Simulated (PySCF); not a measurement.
Values are calculated unless marked as measured or tabulated.
CH9GeOSi2

CH9GeOSi2 is a small molecule (built as: Si site whose three back bonds go to SiH3, OGeH3, H; end group CH2), neutral, doublet. The structure, one conformer, was relaxed in the gas phase by PBE0-D3(BJ)/def2-SVP. No frequency run checks that it is a minimum.

SMILES: [CH2][SiH]([SiH3])[O][GeH3]

```xyz
14

Si    0.582    0.953    0.178
Si    1.648   -1.143   -0.052
O    -0.891    0.754    0.923
Ge   -2.142   -0.510    0.965
C     0.409    1.685   -1.504
H     1.424    1.849    1.030
H     2.971   -0.990   -0.734
H     1.870   -1.812    1.270
H     0.793   -2.047   -0.888
H    -2.769   -0.631   -0.436
H    -1.477   -1.837    1.377
H    -3.171   -0.046    2.003
H    -0.485    1.544   -2.123
H     1.233    2.217   -1.994
```
Atoms count from 1 in this order.

EPR values by unrestricted B3LYP, IGLO-III on C O Si, def2-TZVP-core on Ge, pcH-1 on H (-core: s and p functions uncontracted, three tight s functions added).

(1) Predict g and the largest hyperfine couplings. Where does the spin sit?

(2) How do the isotropic couplings move with BHandHLYP?

Answers

(1) g = 2.0021, 2.0028, 2.0029. The spin sits on C5 (102 %, bonded to 1 Si + 2 H) by Mulliken populations.
| atom | isotope | isotropic (MHz) | dipolar, principal values (MHz) |
| --- | --- | --- | --- |
| C5 | 13C | 73.7 | -72.4, -72.3, 144.8 |
| H13 | 1H | -55.9 | -35.2, -0.7, 35.9 |
| H14 | 1H | -55.8 | -35.1, -0.9, 36.0 |
| Si2 | 29Si | -69.7 | -12.3, 5.5, 6.7 |
| H6 | 1H | 48.7 | -3.0, -2.4, 5.4 |
| Si1 | 29Si | 48.3 | -3.1, 0.8, 2.3 |

(2) C5 73.7 to 95.1 MHz, H13 -55.9 to -65.6 MHz, H14 -55.8 to -65.4 MHz, Si2 -69.7 to -64.1 MHz.

Hyperfine couplings lack scalar relativity, which matters from Cu on.

Run times: of two timed runs behind this (inputs of 14 atoms), the shorter took 4.3 min of wall time and the longer 4.8 min, on one thread of Intel Xeon Platinum 8259CL. The hosts were shared, so the times are rough.
